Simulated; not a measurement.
The same path of C₂H₈GeO (12 atoms, charge 0, multiplicity 1) was run 3 times with different band settings. Lost on the way: Ge1–H2. Made: H2–O3.

Theory: RKS PBE/def2-SVP.

Relaxed end points:

```xyz
12
Properties=species:S:1:pos:R:3
Ge 0.022 -0.053 0.186
H -0.022 -0.168 1.746
O 1.744 0.137 -0.351
H 2.293 -0.595 -0.018
C -0.839 1.587 -0.441
H -1.918 1.584 -0.187
H -0.366 2.472 0.027
H -0.732 1.669 -1.540
C -0.772 -1.660 -0.627
H -1.829 -1.767 -0.307
H -0.743 -1.582 -1.733
H -0.226 -2.575 -0.324
```

```xyz
12
Properties=species:S:1:pos:R:3
Ge -0.907 0.065 0.729
H 1.572 -0.554 1.577
O 1.382 -0.053 0.759
H 1.576 -0.683 0.034
C -0.842 1.551 -0.644
H -1.851 1.625 -1.106
H -0.619 2.531 -0.176
H -0.114 1.365 -1.461
C -0.870 -1.473 -0.616
H -0.639 -2.450 -0.142
H -1.893 -1.565 -1.044
H -0.184 -1.311 -1.479
```

Common settings: climbing image yes; spring 5.0 eV/Å²; optimiser quadratic models (default); force threshold 0.05 eV/Å; iteration limit 60; end points relaxed.

| run | movable images | start path |
| --- | --- | --- |
| 1 | 5 | through a guess of the saddle point |
| 2 | 3 | through a guess of the saddle point |
| 3 | 5 | straight line |

Q: What does each run give, and how far can it be trusted?

A: Run 1: converged after 15 iterations, highest image 2.216 eV above the first end. Neighbouring images differ by up to 2.2 eV, so the band resolves the path poorly. A vibrational analysis at the climbing image gives one clearly imaginary mode, 1136i cm⁻¹: a first-order saddle point.
Run 2: converged after 40 iterations, highest image 2.216 eV above the first end. Neighbouring images differ by up to 1.8 eV, so the band resolves the path poorly. Another band between the same ends (5 images) ends at a top of the same energy, where a vibrational analysis finds 1 clearly imaginary mode. So few images can step over the top or miss a turn of the path.
Run 3: converged after 20 iterations, highest image 2.216 eV above the first end. Neighbouring images differ by up to 2.2 eV, so the band resolves the path poorly. Another band between the same ends (5 images) ends at a top of the same energy, where a vibrational analysis finds 1 clearly imaginary mode.
The orbitals stay closed-shell, which can raise the energy where a bond breaks towards radicals; this wasn't checked here.

Wall times: PBE/def2-SVP relaxation (2 runs, 12 atoms), 15 to 23 s each; PBE/def2-SVP vibrational analysis, 34 s; PBE/def2-SVP path search (3 runs, 12 atoms), 61 to 91 s each. They ran on 4 threads of Intel Xeon Platinum 8488C (Sapphire Rapids). Launch command: `dft run input.yaml --threads 4 --pin off --max-ram 5120MiB --backend cpu --events-out ev --progress --plain --runs-dir out`. The times give a sense of scale, and aren't a controlled comparison. The hosts were shared, so the times are rough. The program was a development build.
